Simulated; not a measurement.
Species: CHO, net charge 0, doublet state. 
Coordinates optimised at B3LYP-D3(BJ)/def2-TZVP:
```
C
O 1 1.1718
H 1 1.1249 2 124.43
```
Charge 0, spin multiplicity 2.

Parts of the frozen-core correlation energy in cc-pVDZ (hartree). Frozen orbitals: 2; correlated occupied orbitals by spin: 6 and 5; virtual: 25 and 26.

| term | value |
|---|---|
| reference (HF) | -113.25918 |
| MP2 opposite-spin | [?] |
| MP2 same-spin | [?] |
| CCSD correlation | -0.30614 |
| (T) | -0.01032 |
| CCSDT minus CCSD(T) | -0.00068 |
| CCSDT(Q) minus CCSD(T) | -0.00178 |
| T1 diagnostic | 0.023 |
| largest doubles amplitude | 0.098 |
| <S^2> of the reference | [?] |

Q: Complete the blanks.

A: 
- MP2 opposite-spin, value: -0.21660
- MP2 same-spin, value: -0.07797
- <S^2> of the reference, value: 0.763
